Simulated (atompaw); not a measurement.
Varying the PAW (atompaw) potential for polonium (Po)

Base potential:

polonium (Po), PAW, made with atompaw 4.2.0.5 (PBE, scalar-relativistic). Core [Xe] 4f14, reference 5d10 6s2 6p4. Waves: 6s (bound): rc 2.50 bohr; 6s channel at 1.85 Ry: rc 1.65 bohr; 6p (bound): rc 2.50 bohr; 6p channel at 1.5 Ry: rc 2.50 bohr; 5d (bound): rc 1.15 bohr; 5d channel at -2.05 Ry: rc 1.15 bohr. Local part: bessel scheme, radius 2.00 bohr. Core correction: smooth core density matched at 1.75 bohr. Augmentation charge: gaussian compensation charge, radius 2.25 bohr; PAW radius 2.50 bohr; waves and projectors: custom rrkj gramschmidtortho.

Cutoffs, loose and tight: the cutoffs (Ry, on a coarse ladder) from which the occupation-weighted sum of valence levels, in a spherical-Bessel basis at the reference potential, stays within 10 and 1 mRy of its value at 400 Ry. They see the waves, projectors and local potential, not the compensation charge or the core. A dash means not determined.

A true bound ghost makes a file unfit for plane-wave use even where its test errors are small: the radial tests pick states by their node count and pass the ghost by.

Cutoffs are not given where the Bessel-basis levels miss the radial ones by over 6 mRy, ghosts where they miss by over 20 mRy; a channel whose overlap is not positive is not tested.

```tsv
change	outcome	cutoff, loose	cutoff, tight	bound ghosts
base	generated, no UPF (negative core plus compensation charge)	90 Ry	160 Ry	none
augmentation sinc compensation charge, radius 2.25 bohr; PAW radius 2.50 bohr; waves and projectors: custom rrkj gramschmidtortho	generated	90 Ry	160 Ry	none
wave 5d channel at -2.05 Ry: rc 1.15 bohr becomes 5d channel at -2.05 Ry: rc 2.14 bohr	generated, no UPF (negative core plus compensation charge)	90 Ry	160 Ry	none
augmentation gaussian compensation charge, radius 2.25 bohr; PAW radius 2.50 bohr; waves and projectors: custom polynom2 7 10 vanderbiltortho	generated	–	–	s
all radii scaled by about 0.86 (s 2.14, p 2.14, d 0.98 bohr); local potential bessel scheme, radius 1.70 bohr; augmentation gaussian compensation charge, radius 1.92 bohr; PAW radius 2.14 bohr; waves and projectors: custom rrkj gramschmidtortho; core correction smooth core density matched at 1.50 bohr	failed: atompaw: The overlap operator has at least one negative eigenvalue!	–	–	–
waves 6s (bound); 6s channel at 1.85 Ry; 6p (bound); 6p channel at 1.5 Ry; 5d (bound); 5d channel at -2.05 Ry; augmentation gaussian compensation charge, radius 2.25 bohr; PAW radius 2.50 bohr; waves and projectors: bloechl	generated	40 Ry	50 Ry	none
```

Q: What comes out with this change to the base: local potential bessel scheme, radius 1.44 bohr?

A: outcome: generated, no UPF (negative core plus compensation charge); cutoff, loose: 90 Ry; cutoff, tight: 180 Ry; bound ghosts: s.

Q: What comes out with this change to the base: core [Kr] 4d10 4f14 5s2, valence charge 22; reference 5p6 5d10 6s2 6p2.5; waves now 6s (bound): rc 1.90 bohr; 6s channel at -0.5 Ry: rc 1.90 bohr; 5p (bound): rc 1.10 bohr; 6p (bound): rc 1.90 bohr; 5d (bound): rc 1.90 bohr; 5d channel at 0.9 Ry: rc 1.90 bohr; local potential bessel scheme, radius 1.80 bohr; core correction smooth core density matched at 1.50 bohr; augmentation gaussian compensation charge, radius 1.55 bohr; PAW radius 1.90 bohr; waves and projectors: custom rrkj gramschmidtortho?

A: outcome: generated; cutoff, loose: 70 Ry; cutoff, tight: 140 Ry; bound ghosts: none.

Run times: 8 timed runs behind this (1 unconverged or failed) lasted 4.2 to 7.2 s of wall time each (median 7 s), on one thread (processor not recorded).
